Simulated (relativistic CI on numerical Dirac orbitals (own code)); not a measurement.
**Ra⁵⁶⁺: q coefficients and field-shift factors**

These numbers are calculated, not measured: Dirac-Coulomb-Breit CI, KLI orbitals optimised for each configuration, derivatives by finite differences, unscaled Slater integrals, QED left out (own radial code, finite nucleus).

Configurations in the expansion (outside the closed core [Ar] 3d10): 4s2 4p2, 4s 4p3, 4s2 4p 4d, 4p4, 4s2 4d2, 4s2 4p 4f, 4s 4p2 4d, 4s2 4f2. Levels of other configurations are missing.

With x = (α/α₀)² − 1 an excitation energy changes as ω = ω₀ + qx; K = 2q/ω₀ is the relative enhancement. Terms are leading LS components, so labels can repeat. The field-shift factor is F = δν/δ⟨r²⟩ for the transition from the lowest level.

Lowest level 4s2 4p2 3P_0.

| Level | ω₀ (cm⁻¹) | q (cm⁻¹) | K | F (GHz/fm²) |
| --- | --- | --- | --- | --- |
| 4s2 4p2 3P_1 | 1922546 | 2.649e+06 | 2.76 | -967 |
| 4s2 4p2 1D_2 | 1967517 | 2.647e+06 | 2.69 | -969 |
| 4s 4p3 3P°_2 | 3041063 | 2.931e+06 | 1.93 | -9370 |
| 4s 4p3 3D°_1 | 3204719 | 2.921e+06 | 1.82 | -8980 |
| 4s2 4p 4d 3F°_2 | 3586259 | 2.742e+06 | 1.53 | -932 |
| 4s2 4p 4d 3D°_1 | 3801135 | 2.77e+06 | 1.46 | -1430 |
| 4s2 4p2 3P_2 | 3924587 | 5.301e+06 | 2.7 | -1990 |
| 4s2 4p2 1S_0 | 4021629 | 5.303e+06 | 2.64 | -1990 |
| 4s2 4p 4d 3P°_2 | 4101609 | 3.199e+06 | 1.56 | -1100 |
| 4s2 4p 4d 3F°_3 | 4109198 | 3.2e+06 | 1.56 | -950 |
| 4s 4p2 4d 3D_1 | 4695709 | 3.041e+06 | 1.3 | -9460 |
| 4s 4p2 4d 3D_2 | 4737815 | 3.051e+06 | 1.29 | -9460 |
| 4s 4p3 3D°_2 | 4921486 | 5.532e+06 | 2.25 | -10200 |

At this charge energies of transitions that change n are usually good to better than 1 %, and those within a shell (Δn = 0) to a few per cent.
